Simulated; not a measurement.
# Strength of the C–Si bond: SiH3(CF3) → SiH3 + CF3

Species: SiH3(CF3), singlet; SiH3 (silyl radical) `[SiH3]`, doublet; CF3 (trifluoromethyl radical) `F[C](F)F`, doublet. 

Shapes, held fixed at every level: PBE0-D4/def2-TZVP. Programs: an electronic-structure code. The zero-point and thermal change to 298 K, harmonic and unscaled (PBE0-D4/def2-TZVP), is -10.2 kJ/mol.

```
               level                    kind  ΔH(298 K) (kJ/mol)  less CCSD(T)/CBS estimate core time (sum over the molecules)
      MP2/def2-TZVPP     perturbation theory              +352.9                       -8.3                                  –
    SPW92/def2-TZVPP                     LDA              +384.8                      +23.6                              5.3 s
   PBE-D4/def2-TZVPP                     GGA              +335.1                      -26.1                               11 s
r2SCAN-D4/def2-TZVPP                meta-GGA              +323.8                      -37.4                               21 s
  wB97X-V/def2-TZVPP  range-separated hybrid              +358.4                       -2.8                               32 s
    CCSD(T)/def2-SVP   coupled cluster or CI              +328.3                      -32.9                               14 s
  CCSD(T)/def2-TZVPP   coupled cluster or CI              +346.1                      -15.1                            5.2 min
CCSD(T)/CBS estimate   coupled cluster or CI              +361.2                        0.0                            6.7 min
```

The highest level, CCSD(T)/CBS estimate, gives ΔH(298 K) = +361.2 kJ/mol; the levels span +323.8 to +384.8. The column of differences is taken from that level and isn't an error. No measured value is set beside it here. Open shells run unrestricted. The CBS estimate extrapolates MP2 from def2-TZVPP and def2-QZVPP and adds CCSD(T) − MP2 in the triple-zeta set, cores frozen. Core time is wall time times threads, on shared x86 and Arm servers, and rough.

Run times: 21 of the runs behind this (inputs of 4 to 8 atoms) took 0.35 to 67 s of wall time each (median 2.7 s), on 2 to 4 threads of AMD EPYC 7R13 or Arm Neoverse V2 (where recorded). For example: CCSD(T)/def2-SVP single point (3 runs), 0.41 to 2.7 s each; r2SCAN-D4/def2-TZVPP single point (3 runs), 1.6 to 3.4 s each; wB97X-V/def2-TZVPP single point (3 runs), 2.7 to 4.7 s each; PBE0-D4/def2-TZVP vibrational analysis (3 runs), 19 to 59 s each. Each time covers all that its run computed. Some hosts were shared with other jobs. The program was a development build.
